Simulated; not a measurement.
ClFH6Si3, SMILES `F[Si]([SiH3])([SiH3])Cl`. The species carries charge 0 and has multiplicity 1.

Cartesian coordinates in Å:
```
F 0.1433 -1.2803 -1.8449
Si -0.2815 -0.1581 -0.7798
Si -1.2112 -1.2086 1.0988
Si 1.5491 1.2561 -0.3974
Cl -1.7660 0.9743 -1.6529
H -2.3878 -2.0201 0.6934
H -1.6318 -0.1537 2.0578
H -0.1956 -2.0808 1.7461
H 2.6738 0.4811 0.1907
H 1.1272 2.3097 0.5625
H 1.9807 1.8806 -1.6744
```

(1) List the harmonic frequencies (cm⁻¹, unscaled) at PBE0-D4/def2-TZVP. (Best estimate.)

(2) Is this a minimum?

(3) Give the ideal-gas thermochemistry at 298.15 K and 1 bar (rigid rotor, harmonic oscillator; point group Cs, symmetry number 1).

(4) And at 400, 500, 600, 800 and 1000 K?

## Answers

(1) The program gave: 84, 85, 94, 107, 127, 194, 228, 350, 419, 487, 501, 529, 555, 581, 850, 856, 892, 927, 932, 933, 936, 2217, 2221, 2232, 2234, 2238, 2239.

(2) Yes, all 27 modes are real.

(3) Zero-point energy 143.8 kJ/mol; H(298) − E = 171.7 kJ/mol; entropy 408.2 J/(mol·K), of which translation 170.9, rotation 122.1, vibration 115.2; G(298) − E = 49.9 kJ/mol. Modes under 100 cm⁻¹ are hindered rotations or soft bends, so the harmonic entropy is rough.

(4) 
```tsv
T (K)	H − E (kJ/mol)	S (J/mol/K)	G − E (kJ/mol)
400	187.2	452.8	6.0
500	204.2	490.8	-41.2
600	222.6	524.2	-92.0
800	262.4	581.4	-202.7
1000	305.3	629.2	-323.9
```

Wall-clock times of runs on this molecule (11 atoms): PBE0-D4/def2-TZVP relaxation, 12 s; PBE0-D4/def2-TZVP vibrational analysis, 77 s. They ran on 4 threads of AMD EPYC 9R45. The hosts were shared with other jobs. The program was a development build.
